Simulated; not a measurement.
Results of a calculation; reference values are marked as such.
All-electron atom: the tantalum ion Ta3+ in [Xe] 4f14 5d2.

Code: a radial shooting solver on a logarithmic mesh with Libxc functionals. Model: scalar-relativistic Kohn-Sham, PBE, spin-polarised, spherical densities, point nucleus; open shells are filled with parallel spins first (spin-orbit coupling, left out, can overturn this in heavy ions).

Energy parts (eV):
part                       energy
total                  -424575.48
kinetic                 466578.04
electron-nucleus      -1046706.55
Hartree                 164107.64
exchange-correlation     -8554.61

Orbitals (lengths in bohr, moments of r in powers of bohr; <r^-3> diverges for s and p1/2; r(max) is where P^2 peaks; r(90%) holds 90 % of the orbital's charge):
| orbital | occ. | eigenvalue (eV) | r(90%) | <r^-3> | r(max) |
|---|---|---|---|---|---|
| 1s down | 1 | -67400.42 | 0.0340 | - | 0.01167 |
| 1s up | 1 | -67400.41 | 0.0340 | - | 0.01167 |
| 2s up | 1 | -11603.37 | 0.122 | - | 0.06684 |
| 2s down | 1 | -11603.28 | 0.122 | - | 0.06684 |
| 2p up | 3 | -10170.98 | 0.115 | 18750 | 0.05476 |
| 2p down | 3 | -10170.90 | 0.115 | 18750 | 0.05476 |
| 3s up | 1 | -2679.792 | 0.300 | - | 0.1886 |
| 3s down | 1 | -2679.776 | 0.300 | - | 0.1886 |
| 3p up | 3 | -2253.832 | 0.306 | 4159 | 0.1865 |
| 3p down | 3 | -2253.812 | 0.306 | 4159 | 0.1865 |
| 3d up | 5 | -1757.176 | 0.288 | 537.4 | 0.1520 |
| 3d down | 5 | -1757.123 | 0.288 | 537.4 | 0.1520 |
| 4s up | 1 | -568.7894 | 0.659 | - | 0.4288 |
| 4s down | 1 | -568.7220 | 0.659 | - | 0.4288 |
| 4p up | 3 | -429.0893 | 0.709 | 959.6 | 0.4496 |
| 4p down | 3 | -429.0282 | 0.709 | 959.4 | 0.4496 |
| 4d up | 5 | -250.3599 | 0.785 | 105.6 | 0.4614 |
| 4d down | 5 | -250.2841 | 0.785 | 105.6 | 0.4615 |
| 5s up | 1 | -101.4322 | 1.58 | - | 0.9891 |
| 5s down | 1 | -100.4731 | 1.57 | - | 0.9862 |
| 5p up | 3 | -67.7094 | 1.87 | 133.9 | 1.124 |
| 5p down | 3 | -66.3976 | 1.86 | 136.6 | 1.119 |
| 4f up | 7 | -52.9037 | 1.07 | 17.26 | 0.4414 |
| 4f down | 7 | -52.6828 | 1.06 | 17.36 | 0.4412 |
| 5d up | 2 | -29.8564 | 2.79 | 7.590 | 1.505 |
| 5d down | 0 | -28.1613 | 2.80 | 7.708 | 1.492 |

The highest occupied level is 5d up at -29.856 eV. Spin moment in Bohr magnetons: 2. Summed over all electrons, <r^2> = 34.90 bohr^2, which gives a Langevin (diamagnetic) susceptibility term of -27.6 x 10^-6 cm^3/mol. For comparison, the ionisation energy in NIST's Atomic Spectra Database is 35 eV (theoretical). In exact Kohn-Sham theory the highest level is minus the ionisation energy, but local and semilocal functionals leave it too shallow, through self-interaction and a potential that decays too fast; potentials with the right tail come closer. The density falls to 0.001 e/bohr^3 at r = 3.38 bohr.

The run behind this took 0.32 s of wall time on one thread of Intel Xeon Platinum 8375C. The host was shared, so the time is rough.
